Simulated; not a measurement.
Species: the hassium ion Hs+. Configuration: [Rn] 5f14 6d5.25 7s1.75 (fractional occupations, a model configuration). All-electron calculation, scalar-relativistic Kohn-Sham, HCTH/407, spin-polarised, spherical densities, finite nucleus; open shells are filled with parallel spins first (spin-orbit coupling, left out, can overturn this in heavy ions); Fermi nuclear charge, rms radius 5.97 fm (estimated from 0.836 A^(1/3) + 0.57 fm). Program: a radial shooting solver on a logarithmic mesh with Libxc functionals.

Unscreened Slater integrals over Kohn-Sham orbitals (hartree). They are taken over the spin-up orbitals. Empty in this configuration: 7p.

| integral | value |
|---|---|
| F0(6d,6d) | 0.46994 |
| F2(6d,6d) | 0.24915 |
| F4(6d,6d) | 0.16596 |
| F0(6d,7s) | 0.39416 |
| G2(6d,7s) | 0.14618 |
| F0(6d,5f) | 0.59105 |
| F2(6d,5f) | 0.17099 |
| F4(6d,5f) | 0.084426 |
| G1(6d,5f) | 0.063518 |
| G3(6d,5f) | 0.054637 |
| G5(6d,5f) | 0.043328 |
| F0(6d,7p) | 0.29581 |
| F2(6d,7p) | 0.10713 |
| G1(6d,7p) | 0.058598 |
| G3(6d,7p) | 0.044761 |
| F0(7s,7s) | 0.35422 |
| F0(7s,5f) | 0.45106 |
| G3(7s,5f) | 0.020826 |
| F0(7s,7p) | 0.28089 |
| G1(7s,7p) | 0.14088 |
| F0(5f,5f) | 1.1299 |
| F2(5f,5f) | 0.57200 |
| F4(5f,5f) | 0.37935 |
| F6(5f,5f) | 0.28106 |
| F0(5f,7p) | 0.31915 |
| F2(5f,7p) | 0.042979 |
| G2(5f,7p) | 0.010173 |
| G4(5f,7p) | 0.0091519 |
| F0(7p,7p) | 0.24429 |
| F2(7p,7p) | 0.13257 |

Derived for the open shells (J is the average intra-shell exchange parameter used in DFT+U). 6d: Racah B = F2/49 - 5 F4/441 = 0.003203 hartree, C = 35 F4/441 = 0.01317 hartree, C/B = 4.11, F4/F2 = 0.666, J = (F2 + F4)/14 = 0.02965 hartree.

Run time: the calculation behind this took 0.42 s on one thread (processor not recorded).
